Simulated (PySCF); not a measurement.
C₃H₆BBr.
Atom-mapped SMILES: `[CH2:1]=[CH:2][CH2:3][BH:4][Br:5]` (hydrogens: H6, H7 on C1; H8 on C2; H9, H10 on C3; H11 on B4)

The calculation used core-valence-separated Tamm–Dancoff BHandHLYP/aug-pcX-1 (pcseg-1 on H, def2-SVPD on Br) in PySCF, non-relativistic, gas phase, PBE0-D3(BJ)/def2-SVP geometry. The energies are unshifted.

Question: Give energies, oscillator strengths and core holes at the C K edge.

Answer: 
```tsv
E (eV)	f	core hole on	main final orbital	polarisation
282.66	0.0564	C1	LUMO+5 (49 %)	normal to the local trigonal plane
282.78	0.0657	C2	LUMO+5 (53 %)	normal to the local trigonal plane
283.74	0.0018	C3	LUMO (96 %)	–
285.31	0.0015	C2	LUMO (96 %)	mixed
285.33	0.0133	C3	LUMO+1 (65 %)	–
285.52	0.0011	C1	LUMO (90 %)	mixed
285.59	0.0083	C1	LUMO+1 (34 %)	in the local trigonal plane
285.79	0.0063	C3	LUMO+5 (55 %)	–
285.95	0.0270	C3	spread	–
286.06	0.0171	C1	spread	in the local trigonal plane
286.11	0.0238	C2	LUMO+1 (32 %)	in the local trigonal plane
286.73	0.0043	C3	LUMO+2 (54 %)	–
286.77	0.0014	C1	LUMO+1 (38 %)	mixed
286.86	0.0027	C2	LUMO+1 (49 %)	in the local trigonal plane
287.00	0.0054	C1	spread	normal to the local trigonal plane
```

The first line with a tenth or more of the strongest one's intensity is at 282.66 eV (f = 0.056), with the hole on C1 (terminal =CH2 carbon), polarised normal to the local trigonal plane: a 1s→π* resonance. The strongest listed is at 282.78 eV (f = 0.066; C2, 1s→π*).

Question: List the boron K-edge absorption lines.

Answer: 
```
E (eV)       f  core hole on  main final orbital
186.74  0.0940            B4         LUMO (88 %)
191.55  0.0530            B4              spread
192.23  0.0083            B4       LUMO+1 (56 %)
192.90  0.0054            B4       LUMO+5 (53 %)
192.97  0.0085            B4       LUMO+4 (51 %)
193.19  0.0011            B4       LUMO+3 (32 %)
193.40  0.0076            B4              spread
```

The first line with a tenth or more of the strongest one's intensity is at 186.74 eV (f = 0.094), with the hole on B4 (three-coordinate boron). It is also the strongest listed.

Roots within 0.03 eV whose holes lie on the same, on equivalent or on shared atoms are summed into one line, and the highest roots are left out, as the search may have cut off their partners. Final orbitals are the ground state's empty Kohn–Sham orbitals. A dash: too weak, shared between unlike atoms, or no plane or axis to refer to.

Question: What length of transition dipole belongs to the line at 285.95 eV?

Answer: From f = (2/3) ΔE |μ|² in atomic units, with ΔE = 10.509 Eh and f = 0.0270: |μ| = 0.062 au = 0.16 D.

Only the lowest roots of each edge were sought. The BHandHLYP/aug-pcX-1 (pcseg-1 on H, def2-SVPD on Br) calculation is non-relativistic and has no spin–orbit coupling, an omission that weighs most on bromine.

The values belong to the conformer `[CH2:1]=[CH:2][CH2:3][BH:4][Br:5]`: C1–C2–C3–B4 -122°, C2–C3–B4–Br5 -13°.

Run time: the PySCF run behind this (11 atoms in its input) took 14 s on one thread of Arm Neoverse V1, with a peak memory of 0.78 GiB. The host was shared, so the time is rough.
